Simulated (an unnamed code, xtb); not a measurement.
One start, two levels: Cl2H6Si3, drawn as Cl[SiH2][SiH2][SiH2]Cl.

```xyz
11

Si     0.0582    -1.6567     0.8153
Si    -0.6535     0.4501     0.6152
Si     0.1232     1.3160    -1.2905
Cl     2.2143     1.3929    -1.2249
Cl     2.1471    -1.6811     0.9526
H     -0.5186    -2.2531     2.0291
H     -0.3664    -2.4269    -0.3629
H     -0.1670     1.2450     1.7524
H     -2.1234     0.4661     0.5927
H     -0.4109     2.6751    -1.4620
H     -0.3031     0.4724    -2.4168
```
Charge 0, spin multiplicity 1.

With GFN2-xTB (xtb) the first stationary point (very flat minimum (lowest mode 3i cm⁻¹; its symmetry is not resolved)) lies 0.325 eV below the start; the intended bonds are there; point group Cs.

What does PBE0/def2-TZVP, restricted in the unnamed code give from the same start?

The same connectivity: the first stationary point (very flat minimum (lowest mode 16 cm⁻¹; its symmetry is not resolved)) lies 0.219 eV below the start; the intended bonds are there; point group Cs.
Distances (Å): Si1–Si2 2.342, Si1–Cl5 2.060, Si1–H6 1.485, Si1–H7 1.485, Si2–Si3 2.342, Si2–H8 1.488, Si2–H9 1.493, Si3–Cl4 2.060, Si3–H10 1.485, Si3–H11 1.485; angles (°): Si2–Si1–Cl5 110.2, Si2–Si1–H6 111.0, Si2–Si1–H7 110.7, Cl5–Si1–H6 107.8, Cl5–Si1–H7 108.0, H6–Si1–H7 108.9, Si1–Si2–Si3 112.8, Si1–Si2–H8 109.9, Si1–Si2–H9 107.7, Si3–Si2–H8 109.9, Si3–Si2–H9 107.7, H8–Si2–H9 108.7, Si2–Si3–Cl4 110.2, Si2–Si3–H10 111.0 (the first ones only). PBE0: Another start of this set ends 0.110 eV lower at this level ([SiH3][SiH2][SiH](Cl)Cl; C1). Bonds are judged by distance (1.2 times the sum of covalent radii, 1.32 for bridging hydrogen, 1.5 where pieces are held stiffly; atoms across a flat four-ring of two O, N, S or halogen bridges, and doubly bridged s-block atoms, are not joined).
